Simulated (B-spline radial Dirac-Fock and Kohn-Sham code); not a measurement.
# Elastic scattering of 28.6 keV positrons by neutral tennessine

Level of theory: relativistic (Dirac) partial waves in the static field of the Dirac-Fock atom, without polarisation or absorption potentials; a radial B-spline solver.

| θ (°) | dσ/dΩ (Å²/sr) |
| --- | --- |
| 0 | 208 |
| 0.5 | 174 |
| 1 | 112 |
| 2 | 38.8 |
| 4 | 7.00 |
| 8 | 0.886 |
| 12 | 0.257 |
| 16 | 0.107 |
| 24 | 0.0286 |
| 32 | 0.0112 |
| 45 | 0.00371 |
| 60 | 0.00146 |
| 75 | 0.000714 |
| 90 | 0.000412 |
| 105 | 0.000268 |
| 120 | 0.000193 |
| 135 | 0.000152 |
| 150 | 0.000128 |
| 165 | 0.000116 |
| 180 | 0.000113 |

The total elastic cross section is 0.715 Å², the first transport cross section 0.00955 Å² and the second, weighted with (3/2) sin²θ, 0.0214 Å². The mean deflection is ⟨1 − cos θ⟩ = 0.0134, and 0.19 % of the collisions scatter beyond 90°.

Values without a named source are computed, but for edge energies of neutral atoms, which are taken from tables.
